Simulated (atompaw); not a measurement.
europium PAW (atompaw): all-electron and pseudo phase curves

```
Element                 : europium
Generator               : atompaw 4.2.0.5
Type                    : PAW
Functional              : PBE
Relativity              : scalar-relativistic
Frozen core             : [Kr] 4d10
Valence charge          : 17
Reference configuration : 4f7 5s2 5p6 5d0 6s2 6p0
Partial waves           : 5s (bound); 6s (bound); 5p (bound); 6p (bound, empty); 5d (bound, empty); 5d channel at 0.2 Ry; 4f (bound); 4f channel at 2.55 Ry
Local potential         : troulliermartins scheme with l = 4 at 1 Ry, radius 2.20 bohr
Core correction         : smooth core density matched at 2.95 bohr
Augmentation charge     : sinc compensation charge, radius 2.40 bohr; PAW radius 3.00 bohr; waves and projectors: bloechl
```

The phase is arctan(r·u′/u) with u = r·R(r), unwrapped; energies in Ry, scanned from -5 to 5 Ry. A pole is an energy at which the radial function vanishes at the test radius. The pseudo phase is shifted by a multiple of π to meet the all-electron one at the reference energy, and phase errors are pseudo minus all-electron; the curves can meet again beyond the range given. Levels narrower than the energy grid can be missing from the lists of poles.

For each channel, where are the poles, and over which energies does the pseudopotential scatter like the atom?

```csv
channel,radius (bohr),reference energy (Ry),"poles, all-electron","poles, pseudo",unbroken range about the reference energy with phases within 0.05 rad,phase error 1 Ry above the reference energy (rad)
s,3.01,-0.27,"-3.24, 2.35","-3.24, 1.60, 3.97",below 1.1,-0.038
p,3.01,-0.09,"-1.60, 3.60","-1.60, 3.14",below 3.4,-0.026
d,3.01,-0.11,0.65,"0.63, 0.91",below 0.8,-3.029
f,3.01,-0.20,"-0.16, 3.31","-0.16, 3.35",below 1.2,+0.023
```

Phases in the f channel:

```tsv
E (Ry)	all-electron	pseudo
-5.00	1.431	1.432
-4.76	1.428	1.429
-4.52	1.425	1.425
-4.28	1.421	1.422
-4.04	1.417	1.418
-3.80	1.413	1.414
-3.56	1.409	1.410
-3.32	1.404	1.405
-3.08	1.399	1.400
-2.84	1.393	1.394
-2.60	1.387	1.388
-2.36	1.379	1.381
-2.12	1.371	1.373
-1.88	1.362	1.364
-1.64	1.351	1.354
-1.40	1.338	1.341
-1.16	1.323	1.326
-0.92	1.302	1.306
-0.68	1.272	1.278
-0.44	1.211	1.218
-0.20	-1.144	-1.144
0.04	-1.844	-1.837
0.28	-1.921	-1.910
0.52	-1.996	-1.981
0.76	-2.100	-2.079
1.00	-2.271	-2.238
1.24	-2.597	-2.541
1.48	-3.206	-3.132
1.72	-3.856	-3.819
1.96	-4.222	-4.212
2.20	-4.411	-4.409
2.44	-4.521	-4.521
2.68	-4.594	-4.594
2.92	-4.647	-4.646
3.16	-4.689	-4.686
3.40	-4.725	-4.719
3.64	-4.758	-4.748
3.88	-4.790	-4.775
4.12	-4.824	-4.801
4.36	-4.862	-4.827
4.60	-4.909	-4.855
4.84	-4.973	-4.886
```

Time and hardware: the atompaw run behind this took 30 s (wall time) on one thread (processor not recorded).
